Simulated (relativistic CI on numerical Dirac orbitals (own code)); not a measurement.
Radial Dirac CI calculation of Pb²⁺.

Command:

```sh
python run_levels.py task.json out
```

Input:

```
atom Pb  Z=82  charge=2  electrons=80
nucleus A=208  rms_radius_fm=5.5012
hamiltonian dirac-coulomb  breit=on  qed=on  c_scale=1
orbitals kli  potential=per-configuration
slater_scale 1
correlation none
mixing on
grid step=0.0125 r_max=86.5
scf mixing=0.4 start=thomas-fermi max_iterations=150 tolerance=2e-08 node_fill=0.05
configurations
  [Xe] 4f14 5d10 6s2
  [Xe] 4f14 5d10 6s 6p
end
```

Output:

```
SCF 1: [Xe] 4f14 5d10 6s2
 iter      energy (Ha)   residual   last orbital (Ha)
    1    -20911.925344   3.82e-01     -0.93348
    2    -20912.745497   1.63e-01     -1.00830
    3    -20912.917346   5.66e-02     -1.08701
    4    -20912.938635   1.46e-02     -1.11305
    5    -20912.940629   1.82e-03     -1.11231
    6    -20912.940467   1.09e-03     -1.10921
    7    -20912.940598   9.91e-05     -1.10995
    8    -20912.940594   1.38e-05     -1.10991
    9    -20912.940596   4.99e-06     -1.10990
   10    -20912.940597   8.31e-08     -1.10990
   11    -20912.940597   1.44e-07     -1.10990
   12    -20912.940597   1.04e-09     -1.10990
SCF 2: [Xe] 4f14 5d10 6s 6p
 iter      energy (Ha)   residual   last orbital (Ha)
    1    -20911.605757   3.77e-01     -0.66228
    2    -20912.425918   1.62e-01     -0.70710
    3    -20912.603355   5.03e-02     -0.75225
    4    -20912.621648   1.49e-02     -0.76171
    5    -20912.623630   1.48e-03     -0.75895
    6    -20912.623601   7.89e-04     -0.75692
    7    -20912.623673   1.50e-04     -0.75728
    8    -20912.623671   1.71e-05     -0.75722
    9    -20912.623672   4.35e-06     -0.75721
   10    -20912.623671   3.48e-07     -0.75721
   11    -20912.623671   1.66e-07     -0.75721
   12    -20912.623671   8.99e-10     -0.75721
orbital energies (Ha): 4f5/2 -5.7310  4f7/2 -5.5470  5s -5.9772  5p1/2 -4.4560  5p3/2 -3.6480  5d3/2 -1.5515  5d5/2 -1.4573  6s -1.1099
configuration averages (Ha): Dirac-Coulomb, Breit, QED
  6s2                         -20912.940597   24.738228   17.040777
  6s 6p                       -20912.623671   24.738162   17.039283
levels: no., configuration, term, J, E (cm-1), weight
   1 6s2                    1S   0                0.0  1.00
   2 6s 6p                  3P*  0            48620.6  1.00
   3 6s 6p                  3P*  1            53604.1  0.97
   4 6s 6p                  3P*  2            67390.1  1.00
   5 6s 6p                  1P*  1            94731.1  0.97
lowest total energy -20871.161592 Ha
end: converged
```

Against the reference input this run has: start potential thomas-fermi. The reference run ends at -20871.161592 Ha with Breit and QED terms. The change (start potential thomas-fermi) leaves the energy and the levels as they were.

With so few configurations and no correlation, terms lie too far apart (by 10 to 50 % or more near neutrality), their order can be wrong, and levels of other configurations are missing.
